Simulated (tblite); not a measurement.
C5H7FOSi.
Geometry (GFN2-xTB, Å), atoms numbered from 1 in this order:
```
atom  x, y, z in Å
C1    -1.195    2.555   -0.766
C2    -0.485    1.584   -0.772
Si3    0.575    0.070   -0.762
C4     1.939    0.166    0.546
C5    -0.617   -1.402   -0.259
F6    -1.503   -1.633   -1.295
C7    -1.334   -1.029    0.973
O8    -0.836   -0.981    2.068
H9    -1.813    3.407   -0.757
H10    1.023   -0.247   -2.122
H11    2.513    1.082    0.445
H12    2.631   -0.668    0.466
H13    1.512    0.146    1.546
H14   -0.032   -2.315   -0.129
H15   -2.383   -0.727    0.794
```

Method: GFN2-xTB as coded in tblite; computed harmonic values from a numerical Hessian at the method's own geometry, unscaled. Errors from tens to a few hundred cm⁻¹ against measured bands are possible. Modes of hydrogen on silicon can be 10 to 20 % off. One conformer, not necessarily the lowest.

Harmonic wavenumbers (cm⁻¹): 34.2, 78.2, 103.2, 123.5, 128.1, 166.4, 201.5, 244.1, 280.0, 298.8, 358.0, 533.1, 577.5, 605.7, 631.1, 671.3, 684.5, 688.3, 784.6, 827.2, 840.0, 887.1, 1027.2, 1062.5, 1103.5, 1246.7, 1363.9, 1368.6, 1461.9, 1468.6, 1753.0, 2202.5, 2239.2, 2787.0, 2945.9, 3031.3, 3031.7, 3053.0, 3355.3.

A = 1743, B = 1341, C = 1187 MHz; mass 130.025 u (most abundant isotopes); point group C1, symmetry number 1.

What is the zero-point energy?

½Σν̃ = 22124 cm⁻¹ = 264.66 kJ/mol.

Entropy at 200 K, 1 bar (ideal gas, RRHO, classical rotation)?

Translation 161.26, rotation 116.94, vibration 94.92: S = 373.1 J/(mol K).

And Cp and H(200 K) − H(0)?

Cp = 128.11 J/(mol K), of which vibrations give 94.85 (their classical limit is 39 R = 324.3); H(200 K) − H(0) = 16.81 kJ/mol without the zero-point energy, 10.16 from vibrations.

What must be added to the electronic energy to get the Gibbs energy at 200 K and 1 bar?

ZPE + [H(200 K) − H(0)] − T·S = 264.66 + 16.81 − 74.62 = 206.85 kJ/mol.

Which modes carry the vibrational entropy at 200 K?

34.2 cm⁻¹: 19.99; 78.2 cm⁻¹: 13.21; 103.2 cm⁻¹: 10.98; 123.5 cm⁻¹: 9.57; 128.1 cm⁻¹: 9.28; 166.4 cm⁻¹: 7.30 J/(mol K); the other 33 give 24.59 together.

Blend soft modes into free rotors: weight 1/[1 + (100 cm⁻¹/ν̃)⁴] for the oscillator and the rest for a rotor with moment μB/(μ + B), μ = h/(8π²ν), B = 10⁻⁴⁴ kg m². What vibrational entropy results?

88.24 J/(mol K) in place of 94.92, which changes −T·S at 200 K by +1.34 kJ/mol.

How do the functions run with temperature in this model?

```json
{"T (K)": "100", "S (J/(mol K))": "299.4", "Cp (J/(mol K))": "88.1", "H − H(0) (kJ/mol)": "5.94", "G − H(0) (kJ/mol)": "-24.00", "ln q(vib)": "2.17"}
{"T (K)": "300", "S (J/(mol K))": "431.9", "Cp (J/(mol K))": "163.5", "H − H(0) (kJ/mol)": "31.43", "G − H(0) (kJ/mol)": "-98.15", "ln q(vib)": "8.27"}
{"T (K)": "500", "S (J/(mol K))": "528.7", "Cp (J/(mol K))": "215.8", "H − H(0) (kJ/mol)": "69.75", "G − H(0) (kJ/mol)": "-194.58", "ln q(vib)": "13.68"}
{"T (K)": "800", "S (J/(mol K))": "641.4", "Cp (J/(mol K))": "263.1", "H − H(0) (kJ/mol)": "142.23", "G − H(0) (kJ/mol)": "-370.85", "ln q(vib)": "20.75"}
{"T (K)": "1000", "S (J/(mol K))": "702.4", "Cp (J/(mol K))": "283.8", "H − H(0) (kJ/mol)": "197.03", "G − H(0) (kJ/mol)": "-505.38", "ln q(vib)": "24.89"}
```

q(vib) and H(0) count from the zero-point level.

Hindered rotation and anharmonicity are outside this model. Other conformers, if any are populated, would add a mixing term that is left out. The structure is chiral; the term R ln 2 for an equal mix with its mirror image is left out.

Time: 0.51 s. Hardware: an Arm Neoverse V1 with one thread, shared host. The figure is for the frequency step alone.
